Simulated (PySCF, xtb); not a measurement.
1,4-dioxane (C4H8O2), SMILES C1COCCO1, in its twist-boat conformer (no centre of inversion). Both levels below were run on this conformer, not on the lower-lying chair that the real molecule takes.

Harmonic wavenumbers (cm⁻¹) from GFN2-xTB (xtb 6.7.1) at its own minimum, in rising order: 129, 251, 289, 470, 485, 602, 870, 871, 918, 931, 1028, 1060, 1072, 1098, 1101, 1136, 1191, 1205, 1221, 1249, 1302, 1309, 1335, 1337, 1467, 1473, 1486, 1489, 2861, 2869, 2876, 2888, 2969, 2970, 2972, 2976.

Question: What does PBE-D3(BJ)/def2-SVP run with PySCF give at its own minimum? (The exact figures need the calculation; the answer reports its results.)

Answer: 93, 289, 292, 457, 493, 579, 830, 847, 871, 875, 1004, 1045, 1069, 1102, 1127, 1149, 1200, 1232, 1239, 1265, 1305, 1349, 1353, 1376, 1426, 1431, 1440, 1450, 2887, 2906, 2908, 2912, 3003, 3005, 3005, 3008. Paired by order, the mean absolute difference is 27 cm⁻¹ and the zero-point energies are 74.0 and 74.1 kcal/mol.
